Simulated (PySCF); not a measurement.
# Sg⁸⁷⁺: fine-structure interval

Sg⁸⁷⁺ [Ar] 3d1 [3d3/2^1, M_J = 3/2] → Sg⁸⁷⁺ [Ar] 3d1 [3d5/2^1, M_J = 5/2], as a difference of total energies. All numbers are calculated (PySCF 2.14, the two-component X2C-1e Hamiltonian, in an uncontracted even-tempered set (14 s from 39 bohr⁻², ratio 2.8; 13 p from 51 bohr⁻², ratio 2.8; 8 d from 51 bohr⁻², ratio 2.8; 3 f from 150 bohr⁻², ratio 3)). Correlated levels: [Ne] frozen; the 64 highest virtual spinors dropped. "Screened" scales the spin-orbit matrix elements by Boettger's factors to mimic the two-electron term; Breit and QED terms are absent.

```json
{"method": "GHF (screened spin-orbit)", "fine-structure interval (cm⁻¹)": "3312200"}
{"method": "GMP2 (screened spin-orbit)", "fine-structure interval (cm⁻¹)": "3313800"}
{"method": "GHF (bare spin-orbit)", "fine-structure interval (cm⁻¹)": "3665200"}
```
